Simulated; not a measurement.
All-electron atom: Bk IV in [Rn] 5f6 6d1 7p1 (not the ground configuration).

Calculated with a radial shooting solver on a logarithmic mesh with Libxc functionals: Dirac Kohn-Sham, LDA (Slater exchange, Perdew-Wang correlation), spin-unpolarised, spherical densities, finite nucleus; open shells fill j = l - 1/2 first; Fermi nuclear charge, rms radius 5.82 fm (estimated from 0.836 A^(1/3) + 0.57 fm).

Energy parts (eV):
| part | energy |
|---|---|
| total | -875688.05 |
| kinetic | 1103789.68 |
| electron-nucleus | -2285959.15 |
| Hartree | 320389.46 |
| exchange-correlation | -13908.04 |

Orbitals (lengths in bohr, moments of r in powers of bohr):
| orbital | occ. | eigenvalue (eV) | <r^2> | <1/r> | small-component weight |
|---|---|---|---|---|---|
| 1s1/2 | 2 | -131646.3 | 0.0002252 | 134.9 | 1.44e-01 |
| 2s1/2 | 2 | -25130.99 | 0.003286 | 34.55 | 3.43e-02 |
| 2p1/2 | 2 | -24318.89 | 0.002231 | 34.59 | 3.46e-02 |
| 2p3/2 | 4 | -19328.21 | 0.003389 | 24.23 | 2.86e-02 |
| 3s1/2 | 2 | -6482.490 | 0.02130 | 12.49 | 1.19e-02 |
| 3p1/2 | 2 | -6103.334 | 0.01899 | 12.42 | 1.19e-02 |
| 3p3/2 | 4 | -4937.705 | 0.02504 | 9.673 | 1.01e-02 |
| 3d3/2 | 4 | -4333.229 | 0.01866 | 9.580 | 9.98e-03 |
| 3d5/2 | 6 | -4103.992 | 0.02025 | 9.057 | 9.55e-03 |
| 4s1/2 | 2 | -1732.376 | 0.09766 | 5.366 | 4.41e-03 |
| 4p1/2 | 2 | -1557.175 | 0.09658 | 5.263 | 4.31e-03 |
| 4p3/2 | 4 | -1244.872 | 0.1230 | 4.316 | 3.62e-03 |
| 4d3/2 | 4 | -965.3594 | 0.1206 | 4.143 | 3.41e-03 |
| 4d5/2 | 6 | -909.0069 | 0.1287 | 3.959 | 3.25e-03 |
| 4f5/2 | 6 | -540.5619 | 0.1185 | 3.713 | 2.91e-03 |
| 4f7/2 | 8 | -525.2208 | 0.1224 | 3.644 | 2.84e-03 |
| 5s1/2 | 2 | -426.5563 | 0.4041 | 2.427 | 1.50e-03 |
| 5p1/2 | 2 | -355.2561 | 0.4325 | 2.318 | 1.40e-03 |
| 5p3/2 | 4 | -275.8505 | 0.5501 | 1.960 | 1.15e-03 |
| 5d3/2 | 4 | -170.6290 | 0.6700 | 1.745 | 9.48e-04 |
| 5d5/2 | 6 | -158.6821 | 0.7177 | 1.674 | 8.93e-04 |
| 5f5/2 | 6 | -44.0101 | 1.387 | 1.213 | 5.00e-04 |
| 5f7/2 | 0 | -42.2499 | 1.452 | 1.185 | 4.81e-04 |
| 6s1/2 | 2 | -92.0383 | 1.849 | 1.048 | 3.92e-04 |
| 6p1/2 | 2 | -69.7767 | 2.230 | 0.9451 | 3.26e-04 |
| 6p3/2 | 4 | -55.2909 | 2.951 | 0.7987 | 2.48e-04 |
| 6d3/2 | 1 | -29.3102 | 5.204 | 0.5934 | 1.39e-04 |
| 6d5/2 | 0 | -27.9810 | 5.618 | 0.5685 | 1.29e-04 |
| 7p1/2 | 1 | -21.5792 | 11.95 | 0.3881 | 6.76e-05 |
| 7p3/2 | 0 | -18.9294 | 14.87 | 0.3456 | 5.68e-05 |

The highest occupied level is 7p1/2 at -21.579 eV. The configuration is held as typed, so some empty levels lie below it. Summed over all electrons, <r^2> = 60.52 bohr^2, which gives a Langevin (diamagnetic) susceptibility term of -47.9 x 10^-6 cm^3/mol.

Run time: the calculation behind this took 0.2 s of wall time on one thread (processor not recorded).
